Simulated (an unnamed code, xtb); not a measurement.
PBE against CCSD(T) for SnH4, multiplicity 1. Each level is taken at its own relaxed geometries (xtb for GFN1-xTB, GFN2-xTB; the unnamed code for the rest; where no basis is named, def2-TZVP with def2 ECPs; correlated levels with the program's default frozen cores; DFT functionals carry a dispersion term only where D3 is named).

The structure compared is the lowest at CCSD(T) among those that both levels reach and that pass the checks made (modes over 15 cm⁻¹, clear bonding, no singlet with degenerate open orbitals and, where defined, T1 under 0.022 for singlets or 0.03 for open shells and <S²> within 0.1 of the pure value). Its geometry at PBE:

```xyz
5

Sn     0.0000     0.0000     0.0000
H     -1.1368     1.1836    -0.5024
H      0.2259    -1.1463    -1.2571
H     -0.5860    -0.7973     1.4023
H      1.4968     0.7600     0.3572
```
Charge 0, spin multiplicity 1.

| quantity | GFN1-xTB | GFN2-xTB | HF/STO-3G | HF | PBE | r2SCAN0 | MP2 | CCSD(T) |
|---|---|---|---|---|---|---|---|---|
| mean Sn–H bond (Å) | 1.638 | 1.639 | 1.630 | 1.706 | 1.716 | 1.695 | 1.685 | (withheld) |
| highest mode (cm⁻¹) | 2043 | 1926 | 2312 | 2050 | 1894 | 1996 | 2061 | (withheld) |
| harmonic zero-point energy (kcal/mol) | 16.86 | 15.80 | 19.67 | 17.17 | 15.70 | 16.62 | 17.07 | (withheld) |

**Question.** Estimate the withheld CCSD(T) values from the levels shown.

**Answer.** 
- mean Sn–H bond (Å), CCSD(T): 1.697
- highest mode (cm⁻¹), CCSD(T): 2002
- harmonic zero-point energy (kcal/mol), CCSD(T): 16.59

PBE − CCSD(T): mean Sn–H bond (Å) +0.019; highest mode (cm⁻¹) -108; harmonic zero-point energy (kcal/mol) -0.88.

The ab initio and DFT runs are restricted. Only some starts were tried; other isomers or loose complexes may lie lower. Modes are matched by rank, not by symmetry. 

CCSD(T) is a level with limits of its own, so these are differences from it and not errors. Differences are taken before rounding.
HF/STO-3G: All electrons are treated without relativity.
CCSD(T): Frozen orbitals beyond the core potentials: 4.
Bonds are judged by distance (1.2 times the sum of covalent radii, 1.32 for bridging hydrogen, 1.5 where pieces are held stiffly; atoms across a flat four-ring of two O, N, S or halogen bridges, and doubly bridged s-block atoms, are not joined).
